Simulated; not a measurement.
Species: Fl. Configuration: [Rn] 5f14 6d10 7s2 7p2 (a chosen configuration; the ground configuration is not known).

All-electron calculation, scalar-relativistic Kohn-Sham, PBEsol, spin-polarised, spherical densities, point nucleus; open shells are filled with parallel spins first (spin-orbit coupling, left out, can overturn this in heavy ions). Program: a radial shooting solver on a logarithmic mesh with Libxc functionals.

Energy parts (hartree):
total: -49424.7124
kinetic: 68198.2890
electron-nucleus: -134340.4796
Hartree: 17416.0629
exchange-correlation: -698.5847

Orbitals (lengths in bohr, moments of r in powers of bohr):
orbital  occ.  eigenvalue (hartree)   <1/r>
1s up       1             -7491.366   203.5
1s down     1             -7491.365   203.5
2s up       1             -1540.276   47.72
2s down     1             -1540.276   47.72
2p up       3             -1128.848   32.16
2p down     3             -1128.848   32.16
3s up       1             -414.3095   16.75
3s down     1             -414.3093   16.75
3p up       3             -305.1590   12.60
3p down     3             -305.1588   12.60
3d up       5             -243.9027   11.29
3d down     5             -243.9025   11.29
4s up       1             -119.4602   7.269
4s down     1             -119.4599   7.269
4p up       3             -84.30530   5.738
4p down     3             -84.30502   5.738
4d up       5             -61.02696   5.120
4d down     5             -61.02668   5.120
4f up       7             -39.73841   4.754
4f down     7             -39.73814   4.754
5s up       1             -31.63409   3.439
5s down     1             -31.63361   3.439
5p up       3             -19.90799   2.750
5p down     3             -19.90752   2.750
5d up       5             -11.37069   2.351
5d down     5             -11.37007   2.351
5f up       7              -3.60344   1.924
5f down     7              -3.60260   1.924
6s up       1              -6.05972   1.578
6s down     1              -6.05843   1.578
6p up       3              -2.84122   1.196
6p down     3              -2.84031   1.196
6d up       5              -0.62726  0.8346
6d down     5              -0.61927  0.8416
7s up       1              -0.59015  0.5929
7s down     1              -0.56422  0.6031
7p up       2              -0.13403  0.3534
7p down     0              -0.08811  0.3558

The highest occupied level is 7p up at -3.647 eV. Spin moment in Bohr magnetons: 2.

Cost: the run behind this took 0.62 s of wall time on one thread (processor not recorded).
